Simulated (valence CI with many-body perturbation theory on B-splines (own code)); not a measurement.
## Fr38+: one-electron terms

Level of theory: configuration interaction combined with many-body perturbation theory (CI+MBPT): three valence electrons over a frozen Dirac-Fock core [Kr] 4d10, radial functions for each j: 8 s, 8 p, 9 d, 9 f, 6 g, 3 h, 2 i, with the one-electron correlation potential Σ1 (screened to all orders), the two-electron term Σ2, the three-electron term Σ3, Breit, model QED; selected single and double excitations, second order for the rest (own B-spline code, finite nucleus).

No measured spectrum was set against this ion. As an estimate, large intervals hold to a few tenths of a per cent, small ones and those within an open d or f shell to about a per cent. Core correlation moves these levels by up to 7400 cm⁻¹, and in measured spectra 5 to 20 % of such shifts remained as error; rates that hang on mixing are uncertain with them. The list stops below the first excitations out of the core. Only levels of the ground parity were solved; by the run's estimate the other parity begins above the list, which can be wrong where configurations are misplaced.

These are the spectroscopic orbitals of the CI (the correlating ones are not listed), shaped by the core and the other valence electrons. h is the expectation value of the core's Dirac-Fock operator, without the valence repulsion; Σ1 is computed up to l = 3 at one energy for each symmetry, that of its lowest orbital but kept below the first core excitation, so for empty shells it is not the orbital's own correlation shift; Breit and QED include the response of the core.

| Orbital | h (hartree) | Σ1 (cm⁻¹) | Breit (cm⁻¹) | QED (cm⁻¹) | ⟨r⟩ (bohr) |
| --- | --- | --- | --- | --- | --- |
| 5s1/2 | -52.82 | -21508 | 8574 | 6769 | 0.6027 |
| 6s1/2 | -33.513 | -7264 | 4130 | 3296 | 0.9510 |
| 7s1/2 | -23.226 | -3615 | 2350 | 1911 | 1.370 |
| 5p1/2 | -50.395 | -20265 | 12962 | 527 | 0.6131 |
| 6p1/2 | -32.254 | -7331 | 6632 | 275 | 0.9649 |
| 7p1/2 | -22.481 | -3689 | 3782 | 161 | 1.394 |
| 5p3/2 | -47.564 | -16204 | 6870 | 960 | 0.6522 |
| 6p3/2 | -30.81 | -6388 | 3608 | 508 | 1.012 |
| 7p3/2 | -21.639 | -3317 | 2360 | 300 | 1.449 |
| 5d3/2 | -43.776 | -16007 | 5163 | -367 | 0.6637 |
| 6d3/2 | -28.798 | -6624 | 2820 | -193 | 1.038 |
| 7d3/2 | -20.442 | -3519 | 1687 | -113 | 1.490 |
| 5d5/2 | -43.196 | -15134 | 3299 | -93.6 | 0.6738 |
| 6d5/2 | -28.494 | -6320 | 1781 | -46.0 | 1.050 |
| 7d5/2 | -20.261 | -3369 | 1084 | -26.0 | 1.504 |
| 4f5/2 | -65.589 | -32864 | 3153 | -1110 | 0.3305 |
| 5f5/2 | -38.786 | -15365 | 1534 | -342 | 0.6728 |
| 4f7/2 | -65.178 | -31890 | 3.4 | -794 | 0.3339 |
| 5f7/2 | -38.629 | -15001 | 364 | -231 | 0.6762 |
| 5g7/2 | -34.898 |  | -171 | -123 | 0.6496 |
| 5g9/2 | -34.861 |  | -563 | -85.7 | 0.6510 |

Among the shells of the start configuration 4f3, Σ1 is largest in size for 4f5/2, where it is 0.23 % of h.

Lowest root of each symmetry, sizes in configuration state functions:

```
   J  Parity  Roots  Reference  Variational  Second order  Change by selected CI (cm⁻¹)  Change by second order (cm⁻¹)
 1/2     odd      2         26         3464          1278                         -5061                             -1
 3/2     odd      6         49         6830          1930                         -4339                             -1
 5/2     odd      7         62         9055          8096                         -4818                             -1
 7/2     odd      7         64         9853          9186                         -3705                             -2
 9/2     odd      7         55         9594          2633                         -2734                             -1
11/2     odd      5         42         8249          2460                         -2388                             -1
13/2     odd      3         26         6384          2149                         -2724                             -1
15/2     odd      3         16         4992          1244                         -3017                             -1
17/2     odd      1          6         2913          1245                         -3507                             -1
```

The calculation behind this needed 1.8 min of wall time on one thread of Arm Neoverse V1. The host was shared with other jobs, which can slow a run.
